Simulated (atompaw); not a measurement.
## Plane-wave convergence, PAW (atompaw) potential for Zn (Z = 30)

- Element: zinc
- Generator: atompaw 4.2.0.5
- Type: PAW
- Functional: PBE
- Relativity: scalar-relativistic
- Frozen core: [Ar]
- Valence charge: 12
- Reference configuration: 3d10 4s2 4p0
- Partial waves: 4s (bound): rc 2.85 bohr; 4s channel at -0.1 Ry: rc 2.85 bohr; 4p (bound, empty): rc 2.85 bohr; 4p channel at 0.25 Ry: rc 2.85 bohr; 3d (bound): rc 1.05 bohr; 3d channel at -0.4 Ry: rc 1.05 bohr
- Local potential: bessel scheme, radius 2.35 bohr
- Core correction: smooth core density matched at 1.50 bohr
- Augmentation charge: sinc compensation charge, radius 2.45 bohr; PAW radius 2.85 bohr; waves and projectors: custom polynom gramschmidtortho

The pseudo-atom Hamiltonian at the reference potential is diagonalised in spherical Bessel functions j_l(qr) that vanish at 20 bohr, with q² up to the cutoff. All-electron valence levels (Ry): 4s -0.4394, 4p -0.0820, 3d -0.7453.

Problem. How do the lowest levels (Ry) of each channel move with the cutoff, and are there ghosts?

Solution.

| cutoff (Ry) | s #1 | s #2 | p #1 | d #1 | f #1 | f #2 | Σ f·Δε (mRy) |
| --- | --- | --- | --- | --- | --- | --- | --- |
| 8 | -0.4394 | 0.0047 | -0.0820 | 0.0654 | 0.1142 | 0.2426 | 8106.9 |
| 15 | -0.4394 | 0.0047 | -0.0820 | 0.0652 | 0.1142 | 0.2426 | 8105.0 |
| 21 | -0.4394 | 0.0047 | -0.0820 | 0.0649 | 0.1142 | 0.2426 | 8102.0 |
| 35 | -0.4394 | 0.0047 | -0.0820 | 0.0351 | 0.1142 | 0.2426 | 7804.1 |
| 45 | -0.4394 | 0.0047 | -0.0820 | -0.3478 | 0.1142 | 0.2426 | 3974.7 |
| 60 | -0.4394 | 0.0047 | -0.0820 | -0.6687 | 0.1142 | 0.2426 | 765.5 |
| 90 | -0.4394 | 0.0047 | -0.0820 | -0.7411 | 0.1142 | 0.2426 | 42.0 |
| 110 | -0.4394 | 0.0047 | -0.0820 | -0.7416 | 0.1142 | 0.2426 | 36.9 |
| 160 | -0.4394 | 0.0047 | -0.0820 | -0.7450 | 0.1142 | 0.2426 | 2.9 |
| 200 | -0.4394 | 0.0047 | -0.0820 | -0.7451 | 0.1142 | 0.2426 | 1.9 |
| 300 | -0.4394 | 0.0047 | -0.0820 | -0.7453 | 0.1142 | 0.2426 | 0.2 |
| 400 | -0.4394 | 0.0047 | -0.0820 | -0.7453 | 0.1142 | 0.2426 | 0.0 |

Result: no extra level below or beside the all-electron valence levels (s, p, d, f tested); 10 mRy is reached at 140 Ry and 1 mRy at 230 Ry.

The atompaw run behind this took 3.9 s on one thread (processor not recorded).
